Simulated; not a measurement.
Reactions of AlF₂H₂N (`[NH2][Al]([F])[F]`).

Program: an electronic-structure code. Geometries: PBE0-D4/def2-TZVP. ΔE: electronic, gas phase. CBS: MP2 limit from def2 TZ/QZ plus the TZ coupled-cluster correction, frozen cores. This one scheme is used for every species. For Se outer-core shells are correlated without core-valence functions, which leaves a few kJ/mol of doubt a bond. Scalar relativity is left out up to krypton. Each species was taken in one conformer, which may not be the lowest.

```csv
reaction,MP2/CBS(def2) (eV),CCSD(T)/CBS(def2) (eV)
`[NH2][Al]([F])[F]` + `O[SiH3]` → `[F][Al]([F])[O][SiH3]` + NH₃,-0.65,-0.65
`[NH2][Al]([F])[F]` + H₂O → `[OH][Al]([F])[F]` + NH₃,-0.40,-0.39
`[NH2][Al]([F])[F]` + H₂Se → `[F][Al]([F])[SeH]` + NH₃,-0.29,-0.27
`[NH2][Al]([F])[F]` + `CCC(=N)[SiH3]` → `[F][Al]([F])[SiH3]` + `CCC(=N)N`,0.81,0.74
`[NH2][Al]([F])[F]` + `C=C` → `C=[CH][Al]([F])[F]` + NH₃,0.83,0.82
```

Largest T1 diagnostic: 0.014, for `[F][Al]([F])[SiH3]`.

Wall times of runs on species here: PBE0-D4/def2-TZVP vibrational analysis (12 runs), 0.8 s to 4.3 min each. They ran on 2 to 4 threads of AMD EPYC 7R13 or Arm Neoverse V1 (where recorded). Some shared hosts; development build.
